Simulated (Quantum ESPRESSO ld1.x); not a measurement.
Results of a calculation; reference values are marked as such.
Q: The aim is neutral plutonium in [Rn] 5f6 7s2. This ld1.x (Quantum ESPRESSO 7.5) run was made with `OMP_NUM_THREADS=1 ld1.x < ld1.in > ld1.out`. Can the result be used? Name any fault.

```
 &input
    zed=94.0,
    iswitch=1,
    rel=3,
    lsd=1,
    dft='PZ',
    config='[Rn] 5f6 7s2',
    prefix='ld1',
    max_out_wfc=37,
    file_charge='ld1.rho',
 /
```

Output (excerpt):

```
     Program LD1 v.7.5 starts

 %%%%%%%%%%%%%%%%%%%%%%%%%%%%%%%%%%%%%%%%%%%%%%%%%%%%%%%%%%%%%%%%%%%%%%%%%%%%%%
     Error in routine ld1_readin (1):
     wrong rel
 %%%%%%%%%%%%%%%%%%%%%%%%%%%%%%%%%%%%%%%%%%%%%%%%%%%%%%%%%%%%%%%%%%%%%%%%%%%%%%

     stopping ...
```

A: No (refused). The line at issue: rel=3. The program stops in ld1_readin with "wrong rel": rel takes 0, 1 or 2. The sound input gives -29556.612 hartree.
